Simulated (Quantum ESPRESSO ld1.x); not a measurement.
The numbers below are computed, except where a source is named.
Species: Cf XLVII. Configuration: [Kr] 4d10 4f4 5f2 (not the ground configuration). Code: ld1.x of Quantum ESPRESSO 7.5. Model: Dirac Kohn-Sham, HCTH/120, spin-unpolarised, spherical densities, point nucleus; open shells fill j = l - 1/2 first.

Normalised radial functions P(r) = r R(r) (large component), r in bohr:

r          4f5/2
0.001437  0.0000
0.001857  0.0000
0.002418  0.0000
0.003123  0.0000
0.004034  0.0000
0.005211  0.0001
0.006785  0.0002
0.008765  0.0005
0.01132   0.0012
0.01463   0.0030
0.01904   0.0072
0.0246    0.0168
0.03178   0.0382
0.04105   0.0836
0.05345   0.1782
0.06905   0.3488
0.08919   0.6319
0.1152    1.0400
0.15      1.5359
0.1938    1.9331
0.2503    2.0343
0.3234    1.7164
0.4211    1.0767
0.5439    0.4767
0.7026    0.1333
0.9076    0.0205
1.182     0.0013
1.527     0.0000

4f5/2: eigenvalue -2396.3 eV, 0 radial nodes, <r> = 0.275 bohr, 90 % of the charge inside 0.410 bohr.

Timing: the calculation behind this took 0.8 s of wall time on one thread of Intel Xeon at 2.6 GHz. The host was shared with other jobs, which can slow a run.
